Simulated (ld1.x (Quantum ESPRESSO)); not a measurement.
**LDA (PZ) RRKJ dataset for Lu, scalar-relativistic all-electron reference.**

ld1.x (Quantum ESPRESSO) 7.5 input, shortened:

```
&input
   title='Lu', zed=71., rel=1, dft='PZ', iswitch=3,
   config='[Xe] 4f13.5 5d1.5 6s2 6p0'
 /
 &inputp
   pseudotype=2, tm=.false., rho0=0.005, lloc=2,
   nlcc=.true., rcore=0.80
 /
4
5S  1  0   2.00   0.00  1.10  1.10  0.0
5P  2  1   6.00   0.00  2.15  2.15  0.0
4F  4  3  13.50   0.00  0.80  0.80  0.0
5D  3  2   1.50   0.00  3.05  3.05  0.0
 &test
   configts(1)='4f13.5 5s2 5p6 5d1.5 6s2 6p0'
 /
```

Occupied shells without a wave of their own: 6s. They enter only through the test configuration that unscreens the potential, and ld1.x also counts them in the model core charge.

All-electron outer shells of the reference configuration (LDA (PZ), scalar-relativistic, ld1.x):

```json
{"shell": "4p", "level (eV)": "-361.58", "outermost node (bohr)": "0.25", "outermost maximum (bohr)": "0.47"}
{"shell": "4d", "level (eV)": "-195.69", "outermost node (bohr)": "0.23", "outermost maximum (bohr)": "0.48"}
{"shell": "5s", "level (eV)": "-63.28", "outermost node (bohr)": "0.57", "outermost maximum (bohr)": "1.04"}
{"shell": "5p", "level (eV)": "-33.42", "outermost node (bohr)": "0.61", "outermost maximum (bohr)": "1.19"}
{"shell": "4f", "level (eV)": "-13.32", "outermost node (bohr)": "–", "outermost maximum (bohr)": "0.47"}
{"shell": "6s", "level (eV)": "-5.01", "outermost node (bohr)": "1.40", "outermost maximum (bohr)": "2.97"}
{"shell": "5d", "level (eV)": "-2.46", "outermost node (bohr)": "0.68", "outermost maximum (bohr)": "1.78"}
{"shell": "6p", "level (eV)": "-1.44", "outermost node (bohr)": "1.71", "outermost maximum (bohr)": "4.16"}
```

Does this generation succeed?

No. ld1.x (Quantum ESPRESSO) 7.5 stopped with "run_pseudo: Errors in PS-KS equation": the pseudo-atom solver did not find the valence states with the expected number of nodes, which is the usual sign of a ghost state. Before that it printed "Warning: n=2, l=0 expected 1 nodes, found 2".

Run time: the calculation behind this lasted 1.1 s of wall time on one thread (processor not recorded).
